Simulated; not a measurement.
Values are calculated unless marked as measured or tabulated.
Task: Rn IV, 83 electrons, occupied as [Hg] 6p3 (the NIST ground configuration). Level of theory: scalar-relativistic Kohn-Sham, SCAN, spin-polarised, spherical densities, finite nucleus; open shells are filled with parallel spins first (spin-orbit coupling, left out, can overturn this in heavy ions); meta-GGA in the generalised Kohn-Sham scheme; Fermi nuclear charge, rms radius 5.6915 fm (a radial shooting solver on a logarithmic mesh with Libxc functionals). Some entries of the table are withheld. Estimate them.

| orbital | occ. | eigenvalue (eV) | r(max) (bohr) | <r^2> (bohr^2) |
|---|---|---|---|---|
| 1s up | 1 | -98696.51 | 0.009125 | 0.0003153 |
| 1s down | 1 | -98696.43 | 0.009125 | 0.0003153 |
| 2s up | 1 | -18031.43 | 0.05338 | 0.004749 |
| 2s down | 1 | -18031.38 | 0.05338 | 0.004749 |
| 2p up | 3 | -15295.34 | 0.04490 | 0.004118 |
| 2p down | 3 | -15295.27 | 0.04490 | 0.004118 |
| 3s up | 1 | -4460.622 | 0.1506 | 0.03043 |
| 3s down | 1 | -4460.562 | 0.1506 | 0.03043 |
| 3p up | 3 | -3683.119 | 0.1517 | 0.03194 |
| 3p down | 3 | -3683.048 | 0.1517 | 0.03194 |
| 3d up | 5 | -2935.182 | 0.1240 | 0.02655 |
| 3d down | 5 | -2935.102 | 0.1240 | 0.02655 |
| 4s up | 1 | -1094.834 | 0.3375 | 0.1433 |
| 4s down | 1 | -1094.753 | 0.3375 | 0.1433 |
| 4p up | 3 | -839.1748 | 0.3574 | 0.1650 |
| 4p down | 3 | -839.1046 | 0.3574 | 0.1650 |
| 4d up | 5 | -556.8187 | 0.3620 | 0.1831 |
| 4d down | 5 | -556.7153 | 0.3621 | 0.1830 |
| 4f up | 7 | -250.2933 | 0.3212 | 0.1963 |
| 4f down | 7 | -250.1407 | 0.3212 | 0.1962 |
| 5s up | 1 | -236.1513 | 0.7201 | 0.6624 |
| 5s down | 1 | -236.1208 | 0.7202 | 0.6646 |
| 5p down | 3 | -161.7101 | 0.8019 | 0.8502 |
| 5p up | 3 | -161.6218 | 0.8005 | 0.8508 |
| 5d up | 5 | (1) | (2) | 1.319 |
| 5d down | 5 | (3) | (4) | 1.292 |
| 6s up | 1 | -52.8045 | (5) | 3.598 |
| 6s down | 1 | -49.7596 | (6) | 3.465 |
| 6p up | 3 | -36.2737 | 1.933 | 5.123 |

Result: 
(1) 5d up eigenvalue (eV): -78.2996
(2) 5d up r(max) (bohr): 0.9302
(3) 5d down eigenvalue (eV): -77.9538
(4) 5d down r(max) (bohr): 0.9306
(5) 6s up r(max) (bohr): 1.632
(6) 6s down r(max) (bohr): 1.609

The run behind this took 0.35 s of wall time on one thread (processor not recorded).
